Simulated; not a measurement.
Values are calculated unless marked as measured or tabulated.
Cs, 55 electrons, occupied as [Xe] 6s1.

Code: a radial shooting solver on a logarithmic mesh with Libxc functionals. Model: scalar-relativistic Kohn-Sham, r2SCAN, spin-unpolarised, spherical densities, finite nucleus; meta-GGA in the generalised Kohn-Sham scheme; Fermi nuclear charge, rms radius 4.8041 fm.

Energy parts (hartree):
part                       energy
total                  -7787.6435
kinetic                 8205.0029
electron-nucleus      -18843.6907
Hartree                 3043.6244
exchange-correlation    -192.5801

Orbitals (lengths in bohr, moments of r in powers of bohr; r(max) is where P^2 peaks):
orbital	occ.	eigenvalue (hartree)	r(max)	<r^4>
1s	2	-1317.801	0.01678	2.250e-06
2s	2	-207.3770	0.09483	0.0003780
2p	6	-185.9118	0.07620	0.0002749
3s	2	-43.37515	0.2721	0.01574
3p	6	-36.42455	0.2663	0.01653
3d	10	-26.23574	0.2207	0.01419
4s	2	-8.28745	0.6429	0.4347
4p	6	-6.05301	0.6730	0.5842
4d	10	-2.78950	0.7205	1.116
5s	2	-1.02002	1.550	18.04
5p	6	-0.52054	1.780	39.18
5d	0	-0.00639	4.109	4480
6s	1	-0.07522	5.108	2530
6p	0	-0.02491	6.559	6485

The highest occupied level is 6s at -2.047 eV. Summed over all electrons, <r^2> = 91.62 bohr^2, which gives a Langevin (diamagnetic) susceptibility term of -72.6 x 10^-6 cm^3/mol. The density falls to 0.001 e/bohr^3 at r = 4.63 bohr. For comparison, the ionisation energy in NIST's Atomic Spectra Database is 3.894 eV (measured). In exact Kohn-Sham theory the highest level is minus the ionisation energy, but local and semilocal functionals leave it too shallow, through self-interaction and a potential that decays too fast; potentials with the right tail come closer.

Beside tabulated values, note that spin-unpolarised runs miss the spin-polarisation part of the exchange energy of open shells.

The run behind this took 0.2 s of wall time on one thread (processor not recorded).
